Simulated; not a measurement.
Values are calculated unless marked as measured or tabulated.
All-electron atom: Lr3+ in [Rn] 5f14. Code: a radial shooting solver on a logarithmic mesh with Libxc functionals. Model: scalar-relativistic Kohn-Sham, LDA (Slater exchange, Perdew-Wang correlation), spin-unpolarised, spherical densities, finite nucleus; Fermi nuclear charge, rms radius 5.95 fm (estimated from 0.836 A^(1/3) + 0.57 fm).

Normalised radial functions P(r) = r R(r), r in bohr:

r,4f,5d,5f
0.0008766,0.0000,0.0000,0.0000
0.00135,0.0000,0.0001,0.0000
0.002096,0.0000,0.0004,0.0000
0.003255,0.0000,0.0011,0.0000
0.005014,0.0001,0.0034,0.0000
0.007785,0.0003,0.0103,0.0001
0.01209,0.0015,0.0303,0.0006
0.01862,0.0066,0.0818,0.0026
0.02891,0.0284,0.2010,0.0112
0.04453,0.1070,0.4022,0.0420
0.06915,0.3500,0.5791,0.1358
0.1074,0.8996,0.3581,0.3389
0.1654,1.6430,-0.4189,0.5655
0.2568,1.9471,-0.7640,0.4570
0.3955,1.3073,0.3612,-0.2452
0.6142,0.4052,1.3959,-0.9926
0.9536,0.0442,0.8836,-1.0064
1.469,0.0013,0.2016,-0.5702
2.281,0.0000,0.0139,-0.1989
3.541,0.0000,0.0002,-0.0362

4f: eigenvalue -679.25 eV, 0 radial nodes, <r> = 0.290 bohr, 90 % of the charge inside 0.443 bohr. 5d: eigenvalue -184.04 eV, 2 radial nodes at r = 0.134, 0.357 bohr, <r> = 0.702 bohr, 90 % of the charge inside 1.02 bohr. 5f: eigenvalue -37.855 eV, 1 radial node at r = 0.350 bohr, <r> = 0.982 bohr, 90 % of the charge inside 1.56 bohr.

Time and hardware: the calculation behind this took 0.15 s of wall time on one thread (processor not recorded).
